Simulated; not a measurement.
HFSSi, SMILES `F[Si]S` (charge 0, multiplicity 1).

Cartesian coordinates (Å):
SMILES: F[Si]S
```xyz
4

F      1.3802    -0.7445    -0.0671
Si     0.9700     0.8181    -0.0242
S     -1.1746     0.6359     0.0571
H     -1.1757    -0.7094     0.0341
```
Charge 0, multiplicity 1.

Task: Give the natural occupations of the active orbitals, the CASSCF energy and the corrected energy for frozen-core SC-NEVPT2@CASSCF(2e,2o)/cc-pVTZ // PBE0-D3(BJ)/def2-TZVP.

Result: 
```json
{
  "natural_occupations": "1.92, 0.08",
  "CASSCF energy": "-786.6344 Ha",
  "corrected_energy": "-787.1375 Ha"
}
```
